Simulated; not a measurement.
Ti3C3. Charge 0, multiplicity 1. Geometry PBE0-D4/def2-SVP.

```xyz
6

Ti    1.6278    0.1508   -1.0669
Ti    0.5043    0.9422    1.0099
Ti   -1.7147    0.0694    0.0756
C     0.2649   -0.7641   -0.1006
C    -0.2350    0.4047   -1.0662
C    -0.4473   -0.8030    1.1483
```

The 6-31G sets use Cartesian d functions. The restricted singlet is unstable towards broken spin symmetry in Hartree–Fock (as tested in another run); at HF/STO-3G, HF/6-31G this wasn't settled. At r2SCAN-D4/def2-TZVP the restricted singlet is unstable: a solution with broken spin symmetry lies lower. The restricted singlet is unstable towards broken spin symmetry at other levels; at r2SCAN-D4/def2-TZVPD, PBE0-D4/def2-SVP this wasn't settled. The geometry of the singlet was relaxed on an unsound state (restricted singlet, unstable towards broken spin symmetry at other levels and untested here). At PBE0-D4/def2-TZVP a quintet of charge 0 lies 1.15 eV below the restricted singlet, each at its own geometry. That quintet is doubtful there (⟨S²⟩ 6.38, where a pure state has 6.00). The structure comes from a short search, and lower isomers may exist.

**Question.** Estimate the orbital energies around the gap (eV) with HF/STO-3G, HF/6-31G, r2SCAN-D4/def2-TZVP, r2SCAN-D4/def2-TZVPD, PBE0-D4/def2-SVP.

**Answer.** 
```csv
orbital,HF/STO-3G,HF/6-31G,r2SCAN-D4/def2-TZVP,r2SCAN-D4/def2-TZVPD,PBE0-D4/def2-SVP
HOMO−9,-13.27,-15.28,-9.55,-9.58,-10.42
HOMO−8,-10.76,-11.91,-7.83,-7.86,-8.75
HOMO−7,-9.44,-11.28,-7.34,-7.36,-8.16
HOMO−6,-8.39,-10.76,-6.91,-6.94,-7.77
HOMO−5,-7.16,-9.47,-5.59,-5.62,-6.46
HOMO−4,-6.14,-8.32,-5.16,-5.18,-5.85
HOMO−3,-4.65,-7.33,-4.27,-4.30,-4.84
HOMO−2,-3.71,-7.09,-3.88,-3.90,-4.56
HOMO−1,-3.27,-6.44,-3.58,-3.61,-4.19
HOMO,-2.05,-5.70,-3.17,-3.19,-3.67
LUMO,3.90,0.16,-2.57,-2.60,-1.73
LUMO+1,5.60,0.51,-2.16,-2.21,-1.44
LUMO+2,6.00,0.93,-1.85,-1.88,-1.21
LUMO+3,6.24,1.16,-1.79,-1.81,-0.71
LUMO+4,7.03,1.39,-1.62,-1.65,-0.61
LUMO+5,7.12,1.65,-1.51,-1.53,-0.54
```

Run times: 5 timed runs behind this (inputs of 6 atoms) took 0.91 to 17 s of wall time each (median 6 s), on 4 threads of Arm Neoverse V1. For example: PBE0-D4/def2-SVP single point, 6 s; r2SCAN-D4/def2-TZVP single point, 15 s; r2SCAN-D4/def2-TZVPD single point, 17 s. Launch command: `dft run in.yaml --threads 4 --pin off --events-out ev --progress --plain --max-ram 4787MiB`. This isn't a like-for-like benchmark. The hosts were shared, so the times are rough. The program was a development build.
